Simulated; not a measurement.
A set of 12 reactions (ligand exchange), with CCSD(T)/CBS values in kJ/mol:

| reaction | ΔE |
| --- | --- |
| `CBI` + `C=N` → `C=NBI` + CH₄ | -99.8 |
| `N[SiH2]C=O` + `N[SiH](O)S` → `N[SiH2]S[SiH](N)O` + `C=O` | -102.8 |
| `O[SiH2]C1=NC1` + `N[SiH2][AlH2]` → `O[SiH2]N[SiH2][AlH2]` + `C1=NC1` | -54.5 |
| `C[SiH2][SiH2]O` + HBr → `C[SiH2][SiH2]Br` + H₂O | -23.0 |
| `[CH3][InH][CH2]O` + HI → `O[CH2][InH][I]` + CH₄ | -202.8 |
| `[SiH3]Br` + `[OH][Al]([O][SiH3])[O][SiH3]` → `[SiH3][O][Al]([O][SiH3])[O][SiH3]` + HBr | -16.0 |
| `C[CH2][Ga]([OH])[OH]` + HBr → `[OH][Ga]([OH])[Br]` + `CC` | -132.0 |
| `C[Si]C` + H₂S → `C[Si]S` + CH₄ | -130.6 |
| `[SiH3]O[SiH2][SiH3]` + `NC(N)=O` → `NC(=O)N[SiH3]` + `[SiH3]O[SiH3]` | -59.1 |
| `O[Si]1(S)C[SiH2]1` + H–F → `O[Si]1(F)C[SiH2]1` + H₂S | -65.8 |
| `BC(C)=O` + `C=N` → `BN=C` + `CC=O` | -115.2 |
| `[CH3][In]([OH])[F]` + HBr → `[OH][In]([F])[Br]` + CH₄ | -134.2 |

Isolated molecules relaxed with PBE0-D4/def2-TZVP; ΔE leaves out vibrations. CCSD(T)/CBS is the MP2 limit (def2-TZVPP, def2-QZVPP) plus CCSD(T) − MP2 in def2-TZVPP, frozen cores. This one scheme is used for every species. Functionals use def2-TZVPP. B3LYP here is the variant with VWN-RPA as its local correlation; programs differ in this. Elements past krypton have def2 core potentials. For Br, Ga, I, In outer-core shells are correlated without core-valence functions, which leaves a few kJ/mol of doubt a bond. Scalar relativity is left out up to krypton. Each species was taken in one conformer, which may not be the lowest. Close contacts that the SMILES don't draw, and that count in the energies: O···B 1.75 Å in `BC(C)=O`.

Task: Give the mean, mean absolute and largest difference (level minus CCSD(T)/CBS, kJ/mol) for: r2SCAN-D4, PBE0-D4, B3LYP-D4, B2PLYP, r2SCAN, PBE0, B3LYP, SCS-MP2/def2-TZVPP, CCSD/def2-TZVPP, HF/def2-QZVPP, MP2/def2-QZVPP, SCS-MP2/def2-QZVPP, HF/CBS(def2), MP2/CBS(def2). (Best estimate.)

Result: The calculation gave: 
```csv
level,mean,mean absolute,largest
r2SCAN-D4,-2.8,6.0,-14.5
PBE0-D4,0.0,6.2,17.6
B3LYP-D4,-3.4,6.2,-16.1
B2PLYP,-2.5,5.9,-10.3
r2SCAN,-2.6,6.5,-14.1
PBE0,0.7,6.0,16.6
B3LYP,-2.2,8.7,-17.5
SCS-MP2/def2-TZVPP,-1.5,4.2,-11.0
CCSD/def2-TZVPP,0.7,5.5,12.6
HF/def2-QZVPP,-9.5,16.7,-34.5
MP2/def2-QZVPP,-2.3,3.9,-9.3
SCS-MP2/def2-QZVPP,-2.3,3.1,-11.2
HF/CBS(def2),-9.6,16.8,-34.4
MP2/CBS(def2),-2.8,5.0,-9.6
```

The largest T1 diagnostic in the set is 0.017, for `BC(C)=O` (customary mark 0.02).

CCSD(T)/CBS is a level of theory with its own doubt, and the functionals carry their triple-zeta basis error, so these figures describe this set and don't rank the functionals.

Wall times of runs on species here (2 to 16 atoms): PBE0-D4/def2-TZVPP single point (40 runs), 0.15 to 15 s each on 2 to 8 threads, plus one NVIDIA H100 GPU for 2 of the runs; r2SCAN-D4/def2-TZVPP single point (40 runs), 0.45 to 29 s each on 2 to 8 threads, plus one NVIDIA H100 GPU for 2 of the runs; PBE0-D4/def2-TZVP relaxation (40 runs), 0.6 s to 3.1 min each on 2 to 8 threads, plus one NVIDIA H100 GPU for 2 of the runs; PBE0-D4/def2-TZVP vibrational analysis (33 runs), 0.8 s to 2.9 min each on 2 to 8 threads, plus one NVIDIA H100 GPU for one of the runs. They ran on various AMD EPYC, Arm Neoverse and Intel Xeon processors (where recorded). Some hosts and some GPUs were shared with other jobs. The program was a development build.
